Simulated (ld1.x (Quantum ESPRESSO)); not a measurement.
## Transferability test, TM semilocal potential for nobelium (No)

nobelium, norm-conserving Troullier–Martins (semilocal form), made with ld1.x (Quantum ESPRESSO) 7.5 (LDA (PZ), scalar-relativistic). Core [Xe] 4f14 5d10, reference 5f14 6s2 6p6 6d0 7s2 7p0. Waves: 6s (bound): rc 1.40 bohr; 6p (bound): rc 1.85 bohr; 6d (bound, empty): rc 2.45 bohr; 5f (bound): rc 1.00 bohr. Local part: the f channel. Core correction: a·sin(br)/r model core inside 0.75 bohr.

Occupied shells without a wave of their own: 7s. They enter only through the test configuration that unscreens the potential, and ld1.x also counts them in the model core charge.

Energies are relative to the spin-unpolarised reference configuration 5f14 6s2 6p6 6d0 7s2 7p0; without spin polarisation the order of configurations can differ from experiment. Spin-polarised rows fill each open shell by Hund’s rule, majority spin first. Not all tests gave a result: 1 of 9 tests not solved or not reliable. Left out of the table: 5f14 6s2 6p6 6d0 7s1 7p1 (solver errors, printed error -15.6 eV). The frozen-core shift is the all-electron ΔE with the core orbitals held at their reference shape minus the fully relaxed ΔE.

ld1.x takes every shell without a wave as core, so the model core holds the 7s electrons as well and exchange and correlation see them twice. This cancels in the reference configuration, but the file is broken for other ones, and its errors say nothing about a proper core correction.

```csv
valence configuration,charge,ΔE all-electron (eV),error AE − PS (meV),frozen-core shift (meV)
5f14 6s2 6p6 6d0 7s1 7p0,+1,7.168,-257,+6.0
5f14 6s2 6p6 6d0 7s0 7p0,+2,20.377,-965,+16
5f13 6s2 6p6 6d0 7s0 7p0,+3,49.359,-1289,-31
5f14 6s2 6p5 6d0 7s2 7p0,+1,31.168,-109,+67
5f14 6s2 6p6 6d1 7s1 7p0,0,3.922,-117,+4.9
5f14 6s2 6p6 6d0 7s1.5 7p0,+0.5,2.862,-87,+2.5
5f14 6s2 6p6 6d0 7s1 7p0 (spin-polarised),+1,6.996,-317,+5.9
5f13 6s2 6p6 6d0 7s0 7p0 (spin-polarised),+3,49.219,-1281,-31
```

Levels in the configuration 5f14 6s2 6p6 6d0 7s1 7p0:

```json
{"level": "5f", "all-electron (eV)": "-13.053", "pseudo (eV)": "-13.241"}
{"level": "6s", "all-electron (eV)": "-71.468", "pseudo (eV)": "-71.652"}
{"level": "6p", "all-electron (eV)": "-32.979", "pseudo (eV)": "-33.154"}
{"level": "7s", "all-electron (eV)": "-10.122", "pseudo (eV)": "-10.551"}
```

These tests converged, but a pseudo level misses the all-electron one widely, so the file describes the atom poorly there or has found another state: 5f13 6s2 6p6 6d0 7s0 7p0: empty 7p by 12.1 eV. A variational frozen-core shift is positive and of second order in the change. This column holds negative values, so the frozen-core run of ld1.x carries numerical noise or an error of first order here, and the column gives no more than the rough size of the effect.

Cost: the calculation behind this needed 5.4 s (wall time) on one thread (processor not recorded).
